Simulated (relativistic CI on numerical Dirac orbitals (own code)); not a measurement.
These numbers are calculated, not measured: Dirac-Coulomb-Breit CI, KLI orbitals optimised for each configuration, model QED (radiative potential, 1s self-energy scaled to tabulated hydrogen-like ionisation energies up to Z = 110 and extrapolated), unscaled Slater integrals (own radial code, finite nucleus).

The strongest absorption lines from the ground level of an ion, among the configurations computed and to levels below about 18600 eV (vacuum wavelength in nm, gf): 0.06711 (0.011), 0.06881 (0.031), 0.07552 (0.018), 0.07941 (0.072), 0.09842 (0.028), 0.11291 (0.28), 0.28948 (1.3), 4.1707 (0.037).

Which ion is it?
A. Ts¹⁰⁴⁺
B. Ts¹⁰⁶⁺
C. Ts¹⁰⁸⁺
D. Es⁸⁸⁺

B. Ts¹⁰⁶⁺ has 11 electrons and the ground level 3s ²S1/2; the strongest line goes to 3p ²P°3/2. The pattern of lines fixes the number of electrons, and along that sequence the line energies rise steadily with the charge (about as its square where n changes within one kind of shell, about linearly where n is kept but much faster in heavy ions where fine structure, which grows about as Z⁴, sets the gap, and irregularly where shells cross), which fixes Z. Configurations outside the model, such as inner-shell arrays, can give stronger lines. At this charge energies of transitions that change n are usually good to better than 1 %, and those within a shell (Δn = 0) to a few per cent.

The calculation behind this needed 0.78 s (wall time) on one thread (processor not recorded).
